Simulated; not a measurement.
Harmonic frequencies (cm⁻¹) at PBE0-D4/def2-TZVP from the program: 130, 193, 270, 355, 476, 479, 608, 839, 915, 1008, 1111, 1151, 1166, 1239, 1350, 1456, 1485, 1501, 1570, 1638, 2589, 3015, 3059, 3133, 3620, 3640, 3744.

Each molecule was computed in one conformer, which needn't be the lowest.

**Question.** Which molecule is it?
A. `NBCN`
B. `CB(N)N`
C. `B[SiH2][SiH3]`
D. `CNBN`

**Answer.** D.

Wall-clock times of runs on species here: PBE0-D4/def2-TZVP vibrational analysis (4 runs), 2 to 2.8 min each. They ran on 2 threads of various AMD EPYC, Arm Neoverse and Intel Xeon processors. Shared hosts; development build.
